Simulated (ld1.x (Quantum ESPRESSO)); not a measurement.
Logarithmic derivatives: Pu, PAW

ld1.x (Quantum ESPRESSO) 7.5 input, shortened:

```
&input
   title='Pu', zed=94., rel=1, dft='REVPBE', iswitch=3,
   config='[Rn] 5f6 6d0 7s1 7p1'
 /
 &inputp
   pseudotype=3, lpaw=.true., tm=.true., lloc=-2, rcloc=2.90,
   nlcc=.true.,
   which_augfun='PSQ', rmatch_augfun=1.05
 /
8
6S  1  0   2.00   0.00  2.20  2.55  0.0
7S  2  0   1.00   0.00  2.20  2.55  0.0
6P  2  1   6.00   0.00  2.45  2.70  0.0
7P  3  1   1.00   0.00  2.45  2.70  0.0
6D  3  2   0.00   0.00  4.10  4.55  0.0
6D  3  2   0.00   0.15  4.10  4.55  0.0
5F  4  3   6.00   0.00  1.35  1.70  0.0
5F  4  3   0.00   2.15  1.35  1.70  0.0
 &test
   configts(1)='5f6 6s2 6p6 6d0 7s1 7p1'
 /
```

The phase is arctan(r·u′/u) with u = r·R(r), unwrapped; energies in Ry, scanned from -6 to 5 Ry. A pole is an energy at which the radial function vanishes at the test radius. The pseudo phase is shifted by a multiple of π to meet the all-electron one at the reference energy, and phase errors are pseudo minus all-electron; the curves can meet again beyond the range given. Levels narrower than the energy grid can be missing from the lists of poles. n/a: not evaluated, since a narrow level or a reset projector energy made the automatic matching unsafe.

```json
{"channel": "s", "radius (bohr)": "4.96", "reference energy (Ry)": "-0.35", "poles, all-electron": "-0.06, 2.21", "poles, pseudo": "-0.06, 2.21", "unbroken range about the reference energy with phases within 0.05 rad": "below 3.6", "phase error 1 Ry above the reference energy (rad)": "-0.000"}
{"channel": "p", "radius (bohr)": "4.96", "reference energy (Ry)": "-0.12", "poles, all-electron": "-1.74, 0.57, 3.12", "poles, pseudo": "-1.74, 0.57, 3.05", "unbroken range about the reference energy with phases within 0.05 rad": "below 1.6", "phase error 1 Ry above the reference energy (rad)": "-0.001"}
{"channel": "d", "radius (bohr)": "4.96", "reference energy (Ry)": "-0.17", "poles, all-electron": "-0.05, 1.66, 4.52", "poles, pseudo": "-0.05, 1.08, 4.20", "unbroken range about the reference energy with phases within 0.05 rad": "below 0.5", "phase error 1 Ry above the reference energy (rad)": "-0.284"}
{"channel": "f", "radius (bohr)": "4.96", "reference energy (Ry)": "-0.25", "poles, all-electron": "1.26, 3.42", "poles, pseudo": "1.26, 3.43", "unbroken range about the reference energy with phases within 0.05 rad": "n/a", "phase error 1 Ry above the reference energy (rad)": "n/a"}
```

Phases in the s channel:

| E (Ry) | all-electron | pseudo |
| --- | --- | --- |
| -6.00 | 1.486 | 1.486 |
| -5.48 | 1.481 | 1.481 |
| -4.96 | 1.476 | 1.476 |
| -4.44 | 1.470 | 1.470 |
| -3.92 | 1.463 | 1.463 |
| -3.40 | 1.454 | 1.454 |
| -2.88 | 1.443 | 1.443 |
| -2.36 | 1.426 | 1.426 |
| -1.84 | 1.401 | 1.401 |
| -1.32 | 1.355 | 1.355 |
| -0.80 | 1.214 | 1.214 |
| -0.28 | -1.263 | -1.263 |
| 0.24 | -1.721 | -1.721 |
| 0.76 | -2.251 | -2.251 |
| 1.28 | -4.420 | -4.420 |
| 1.80 | -4.645 | -4.645 |
| 2.32 | -4.727 | -4.727 |
| 2.84 | -4.797 | -4.799 |
| 3.36 | -4.940 | -4.949 |
| 3.88 | -6.774 | -6.946 |
| 4.40 | -7.689 | -7.703 |
| 4.92 | -7.791 | -7.798 |

Run time: the run behind this took 3.1 s on one thread (processor not recorded).
